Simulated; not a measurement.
Results at the PBE0-D4/def2-TZVP geometry: LUMO energy (B3LYP/def2-TZVPP) -1.04 eV; LUMO energy (PBE0/def2-TZVPP) -0.78 eV; size of the dipole moment (PBE/def2-TZVPP) 0.60 D.

Each molecule was computed in one conformer, which needn't be the lowest.

Question: Which molecule gave them?
A. `C=N[Si](N)(N)F`
B. `[SiH3]C1[SiH2][Te]1`
C. `[SiH3]N[SiH2][SiH2]Cl`
D. `OC1CCS1`

Answer: A. The others give `[SiH3]N[SiH2][SiH2]Cl`: -0.91, -0.76, 1.61; `OC1CCS1`: -0.27, 0.01, 0.94; `[SiH3]C1[SiH2][Te]1`: -1.56, -1.38, 1.16.

B3LYP here is the variant with VWN-RPA as its local correlation; programs differ in this.

Wall time of a run on species here: PBE0-D4/def2-TZVP vibrational analysis, 4 min. It ran on 4 threads (processor not recorded). Development build of the program.
